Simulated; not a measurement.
Results of a calculation; reference values are marked as such.
Gd III, configuration [Kr] 4d10 4f7 5s2 5p5 5d1 6p1 (not the ground configuration).

Code: a radial shooting solver on a logarithmic mesh with Libxc functionals. Model: Dirac Kohn-Sham, revPBE, spin-unpolarised, spherical densities, finite nucleus; open shells fill j = l - 1/2 first; Fermi nuclear charge, rms radius 5.1569 fm.

Energy parts (eV):
part                      energy
total                 -306885.18
kinetic                334610.47
electron-nucleus      -752640.30
Hartree                117933.26
exchange-correlation    -6788.61

Orbitals (lengths in bohr, moments of r in powers of bohr):
| orbital | occ. | eigenvalue (eV) | <1/r> | small-component weight |
|---|---|---|---|---|
| 1s1/2 | 2 | -50063.93 | 71.65 | 5.68e-02 |
| 2s1/2 | 2 | -8278.763 | 17.10 | 1.26e-02 |
| 2p1/2 | 2 | -7862.143 | 17.07 | 1.26e-02 |
| 2p3/2 | 4 | -7166.324 | 15.09 | 1.17e-02 |
| 3s1/2 | 2 | -1850.458 | 6.231 | 3.98e-03 |
| 3p1/2 | 2 | -1669.872 | 6.146 | 3.92e-03 |
| 3p3/2 | 4 | -1527.124 | 5.644 | 3.66e-03 |
| 3d3/2 | 4 | -1215.348 | 5.521 | 3.54e-03 |
| 3d5/2 | 6 | -1184.247 | 5.396 | 3.47e-03 |
| 4s1/2 | 2 | -388.5658 | 2.603 | 1.26e-03 |
| 4p1/2 | 2 | -318.2488 | 2.497 | 1.19e-03 |
| 4p3/2 | 4 | -286.5298 | 2.327 | 1.10e-03 |
| 4d3/2 | 4 | -170.6899 | 2.109 | 9.31e-04 |
| 4d5/2 | 6 | -164.9561 | 2.067 | 9.06e-04 |
| 5s1/2 | 2 | -69.0062 | 1.010 | 2.76e-04 |
| 5p1/2 | 2 | -49.3104 | 0.9006 | 2.24e-04 |
| 5p3/2 | 3 | -44.7348 | 0.8431 | 2.02e-04 |
| 4f5/2 | 6 | -28.7337 | 1.545 | 5.43e-04 |
| 4f7/2 | 1 | -27.9690 | 1.527 | 5.33e-04 |
| 5d3/2 | 1 | -19.0284 | 0.5930 | 1.03e-04 |
| 5d5/2 | 0 | -18.5895 | 0.5811 | 9.96e-05 |
| 6p1/2 | 1 | -12.8961 | 0.3307 | 3.79e-05 |
| 6p3/2 | 0 | -12.2599 | 0.3156 | 3.53e-05 |

The highest occupied level is 6p1/2 at -12.896 eV. The configuration is held as typed, so some empty levels lie below it. The density falls to 0.001 e/bohr^3 at r = 4.56 bohr. The electron density at the nucleus is 6.288e+05 e/bohr^3.

Time and hardware: the calculation behind this took 0.24 s (wall time) on one thread (processor not recorded).
